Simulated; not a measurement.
All-electron atom: Pa3+ in [Hg] 5f2 6p5.75 6f0.25 (fractional occupations, a model configuration). Calculated with a radial shooting solver on a logarithmic mesh with Libxc functionals: scalar-relativistic Kohn-Sham, LDA (Slater exchange, VWN5 correlation), spin-unpolarised, spherical densities, finite nucleus; Fermi nuclear charge, rms radius 5.6995 fm.

Normalised radial functions P(r) = r R(r), r in bohr:

```
   r/bohr * 6p (the largest magnitude, 0.825, reaches the edge; | marks zero)
0.0005535                             *
0.0007684                             *
 0.001067                             *
 0.001481                             *
 0.002039                             *
 0.002831                             *
  0.00393                             |*
 0.005455                             |*
 0.007573                             | *
  0.01051                             | *
  0.01459                             |  *
   0.0201                             |    *
   0.0279                             |    *
  0.03873                             |    *
  0.05376                             | *
  0.07463                          *  |
   0.1036                      *      |
   0.1438                        *    |
   0.1981                             |   *
   0.2749                             |         *
   0.3817                             | *
   0.5298                *            |
   0.7355                 *           |
    1.021                             |        *
    1.417                             |                          *
    1.952                             |                         *
     2.71                             |             *
    3.761                             |   *
    5.222                             *
    7.249                             *
    10.06                             *
    13.97                             *
```

6p: eigenvalue -45.912 eV, 4 radial nodes at r = 0.0604, 0.172, 0.397, 0.905 bohr, <r> = 1.81 bohr, 90 % of the charge inside 2.59 bohr.

The run behind this needed 0.25 s on one thread of Arm Neoverse N1. The host was shared, so the time is rough.
